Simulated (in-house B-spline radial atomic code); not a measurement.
Ionisation energies along the 73-electron series, configuration [Xe] 4f14 5d5, as differences of self-consistent energies. NIST's values go from ground level to ground level; the uncertainty of those that are theory runs from under 0.1 % in few-electron ions to several per cent in heavy many-electron ones. Computed with an all-electron radial atomic-structure program (B-spline basis): non-relativistic Hartree-Fock, average of the configuration, point nuclei.

For ions that NIST doesn't list, the configuration is carried over from the isoelectronic series.

This level leaves out relativity, spin-orbit splitting included, which matters for heavy ions.

```tsv
ion	configuration after	ionisation energy (eV)	IE/(q+1)² (eV)	-ε less Coulomb ΔSCF (eV)	tabulated value (eV)	computed minus tabulated (eV)
Es26+	[Xe] 4f14 5d4	748.2	1.0263	0.78995	738	10.2
Fm27+	[Xe] 4f14 5d4	793.1	1.0117	0.79201	782	11.1
Md28+	[Xe] 4f14 5d4	839.2	0.99789	0.7941	828	11.2
No29+	[Xe] 4f14 5d4	886.4	0.98494	0.79622	875	11.4
Lr30+	[Xe] 4f14 5d4	934.8	0.97273	0.79837	922	12.8
Rf31+	[Xe] 4f14 5d4	984.3	0.9612	0.80054	972	12.3
Db32+	[Xe] 4f14 5d4	1034.9	0.95029	0.80271	1022	12.9
Sg33+	[Xe] 4f14 5d4	1086.6	0.93996	0.80489	1073	13.6
Bh34+	[Xe] 4f14 5d4	1139.4	0.93016	0.80708	1126	13.4
Hs35+	[Xe] 4f14 5d4	1193.4	0.92084	0.80926	1180	13.4
Mt36+	[Xe] 4f14 5d4	1248.5	0.91197	0.81143	1234	14.5
Ds37+	[Xe] 4f14 5d4	1304.7	0.90353	0.8136	1290	14.7
Rg38+	[Xe] 4f14 5d4	1362.0	0.89547	0.81576	-	-
Cn39+	[Xe] 4f14 5d4	1420.4	0.88777	0.8179	-	-
Fl41+	[Xe] 4f14 5d4	1540.6	0.87338	0.82215	-	-
Mc42+	[Xe] 4f14 5d4	1602.4	0.86663	0.82425	-	-
Lv43+	[Xe] 4f14 5d4	1665.3	0.86017	0.82633	-	-
Ts44+	[Xe] 4f14 5d4	1729.3	0.85396	0.82839	-	-
Og45+	[Xe] 4f14 5d4	1794.4	0.848	0.83043	-	-
```

Timing: 38 timed runs behind this took 0.06 to 0.24 s of wall time each (median 0.11 s), on one thread (processor not recorded).
